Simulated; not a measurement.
Species: HBr2 (charge -1, singlet). It need not be the lowest isomer of its formula. 
Geometry from a B3LYP-D3(BJ)/def2-TZVP optimisation:
```
Br
H 1 1.7252
Br 2 1.7252 1 180.00
```
Charge -1, spin multiplicity 1.

Basis-set convergence of Hartree-Fock and MP2 correlation energies (hartree) with the program. Cores are frozen in the correlated levels unless marked. Spin-orbit coupling is left out. Frozen are the shells of the preceding noble gas and the d and f shells that filled before the atom's block. No relativistic terms. This anion needs diffuse functions, which these sets lack.

```csv
basis,functions,E(HF),"E(corr, MP2)"
cc-pVDZ,59,-5145.43833,-0.25340
cc-pVTZ,100,-5145.59745,-0.35681
cc-pVQZ,166,(withheld),(withheld)
```

Problem. Complete the blanks.

Solution. 
- cc-pVQZ, E(HF): -5145.60473
- cc-pVQZ, E(corr, MP2): -0.39837
